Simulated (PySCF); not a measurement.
Bond length, frequency and bond energy of AtSe by level of theory

State: ²Π (doublet), unpaired electrons π ↑. Set-up: At def2-TZVPP with ECP60, Se def2-TZVPP; scalar-relativistic core potentials (PySCF 2.14). De refers to At + Se in their high-spin ground configurations, without counterpoise correction. The functionals are run spin-unrestricted. A positive dipole means At(−)Se(+). Levels whose curve was spin-contaminated or gave no clean fit are not listed.

```
      Level  Re (Å)  ωe (cm⁻¹)  De (eV)  μ (D)
        UHF   2.574        233     0.53  -0.48
   UHF-CCSD   2.551        239     1.72    n/a
UHF-CCSD(T)   2.555        237     1.91    n/a
        PBE   2.557        237     2.47  -1.34
       PW91   2.557        237     2.49  -1.33
       BP86   2.562        235     2.44  -1.33
       TPSS   2.553        238     2.37  -1.31
     r²SCAN   2.543        243     2.23  -1.25
       PBE0   2.532        247     2.18  -1.12
        M06   2.549        242     2.32  -1.41
    ωB97M-V   2.532        248     1.94  -0.91
```

The bond length runs from 2.532 Å (ωB97M-V) to 2.574 Å (UHF). De spans 0.53 eV (UHF, mean field) to 2.49 eV (PW91, GGA). Correlation at CCSD(T) changes the Hartree–Fock bond energy by +1.38 eV; the triples alone change it by +0.19 eV.

Correlated steps freeze 13 core orbitals. These are scalar-relativistic numbers at best; spin–orbit coupling would shift them, the dissociation energy most. The state is the lowest determinant that a PBE0 search found; another state may lie lower at other levels.

The whole job (state search and all levels along the bond) took about 29 min on 2 threads of Arm Neoverse V1 (shared host), peak memory 3.2 GiB.
